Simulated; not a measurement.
Values are calculated unless marked as measured or tabulated.
Fm, 100 electrons, occupied as [Rn] 5f12 7s2 (the NIST ground configuration).

Code: a radial shooting solver on a logarithmic mesh with Libxc functionals. Model: Dirac Kohn-Sham, LDA (Slater exchange, Perdew-Wang correlation), spin-unpolarised, spherical densities, finite nucleus; open shells are shared between the two j in proportion to 2j + 1; Fermi nuclear charge, rms radius 5.89 fm (estimated from 0.836 A^(1/3) + 0.57 fm).

Energy parts (hartree):
total: -34864.2891
kinetic: 44851.3876
electron-nucleus: -92031.1520
Hartree: 12859.3672
exchange-correlation: -543.8920

Orbitals (lengths in bohr, moments of r in powers of bohr; r(90%) holds 90 % of the orbital's charge):
orbital	occ.	eigenvalue (hartree)	<r^2>	r(90%)	<1/r>
1s1/2	2	-5219.712	0.0002054	0.0225	143.3
2s1/2	2	-1007.226	0.002980	0.0789	36.99
2p1/2	2	-975.9281	0.002006	0.0677	37.08
2p3/2	4	-761.3100	0.003161	0.0828	25.11
3s1/2	2	-260.7718	0.01937	0.192	13.31
3p1/2	2	-246.0542	0.01720	0.184	13.25
3p3/2	4	-195.5390	0.02322	0.212	10.07
3d3/2	4	-172.2152	0.01723	0.188	9.976
3d5/2	6	-162.4999	0.01880	0.196	9.395
4s1/2	2	-69.44843	0.08830	0.400	5.715
4p1/2	2	-62.56840	0.08696	0.401	5.614
4p3/2	4	-48.84645	0.1127	0.454	4.520
4d3/2	4	-37.93253	0.1097	0.456	4.350
4d5/2	6	-35.49550	0.1175	0.472	4.145
4f5/2	6	-21.09808	0.1062	0.464	3.908
4f7/2	8	-20.42101	0.1098	0.472	3.831
5s1/2	2	-15.93533	0.3600	0.800	2.601
5p1/2	2	-13.07858	0.3830	0.830	2.491
5p3/2	4	-9.50181	0.4979	0.946	2.069
5d3/2	4	-5.31102	0.6021	1.06	1.850
5d5/2	6	-4.78248	0.6497	1.10	1.766
5f5/2	5.14286	-0.22559	1.528	1.79	1.228
5f7/2	6.85714	-0.15350	1.703	1.89	1.183
6s1/2	2	-2.19466	1.765	1.79	1.075
6p1/2	2	-1.34646	2.219	2.03	0.9514
6p3/2	4	-0.80692	3.275	2.49	0.7610
7s1/2	2	-0.15665	16.48	5.65	0.3294

The highest occupied level is 5f7/2 at -4.177 eV. Summed over all electrons, <r^2> = 87.19 bohr^2, which gives a Langevin (diamagnetic) susceptibility term of -69.1 x 10^-6 cm^3/mol. The electron density at the nucleus is 1.212e+07 e/bohr^3. For comparison, the ionisation energy in NIST's Atomic Spectra Database is 6.5 eV (semi-empirical). In exact Kohn-Sham theory the highest level is minus the ionisation energy, but local and semilocal functionals leave it too shallow, through self-interaction and a potential that decays too fast; potentials with the right tail come closer. The density falls to 0.001 e/bohr^3 at r = 5.00 bohr.

Beside tabulated values, note that spin-unpolarised runs miss the spin-polarisation part of the exchange energy of open shells.

Cost: the calculation behind this took 0.28 s (wall time) on one thread (processor not recorded).
